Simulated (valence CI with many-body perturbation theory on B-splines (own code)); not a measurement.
# Sg42+: magnetic and hyperfine properties of the levels

Calculated by configuration interaction combined with many-body perturbation theory (CI+MBPT): four valence electrons over a frozen Dirac-Fock core [Kr] 4d10 4f14, radial functions for each j: 11 s, 11 p, 10 d, 8 f, 5 g, 2 h, with the one-electron correlation potential Σ1 (screened to all orders), the two-electron term Σ2, the three-electron term Σ3, Breit, model QED; selected single and double excitations, second order for the rest, scaled by the run's own slope (own B-spline code, finite nucleus).

The last digits are not significant, and no measured levels were compared; by estimate large intervals hold to a few tenths of a per cent, small ones and those within an open d or f shell to about a per cent. The list stops below the first excitations out of the core. The start configuration was taken from a lighter ion of the sequence.

A/g_I is the dipole constant over the nuclear g factor μ/I (μ in nuclear magnetons, uniformly magnetised nucleus), B/Q the quadrupole constant per barn. Both hold the static response of the core; the bare values leave it out. Large factors of s and p1/2 electrons are usually good to 5 to 10 %; those of open d and f shells near neutrality can be off by tens of per cent, and small factors of p3/2, d and f electrons come from cancelling terms and can be off by a factor of two or in sign, in half-filled shells by more. B is blank for J = 1/2, where it vanishes, and for nearly pure S terms. Energies count from the lowest level. Levels with J = 0 are left out.

Levels are named by their leading jj configuration (3d3/2^4 stands for four electrons in 3d with j = 3/2), which in mixed levels can hold well under half, so a name can repeat and another be missing.

```json
{"Level": "(5s^2 5p1/2 5p3/2) J=1", "E (eV)": "181.46", "g": "1.497", "A/g_I (MHz)": "-300000", "A/g_I bare": "-293000", "B/Q (MHz/b)": "76100", "B/Q bare": "72700"}
{"Level": "(5s^2 5p1/2 5p3/2) J=2", "E (eV)": "184.72", "g": "1.168", "A/g_I (MHz)": "424000", "A/g_I bare": "407000", "B/Q (MHz/b)": "142000", "B/Q bare": "136000"}
{"Level": "(5s 5p1/2^2 5p3/2) J=2", "E (eV)": "279.49", "g": "1.523", "A/g_I (MHz)": "1010000", "A/g_I bare": "975000", "B/Q (MHz/b)": "145000", "B/Q bare": "138000"}
{"Level": "(5s 5p1/2^2 5p3/2) J=1", "E (eV)": "290.40", "g": "1.123", "A/g_I (MHz)": "-878000", "A/g_I bare": "-850000", "B/Q (MHz/b)": "89100", "B/Q bare": "85300"}
```

Run time: the calculation behind this took 1.8 min (wall time) on one thread of Arm Neoverse V1. The host was shared with other jobs, which can slow a run.
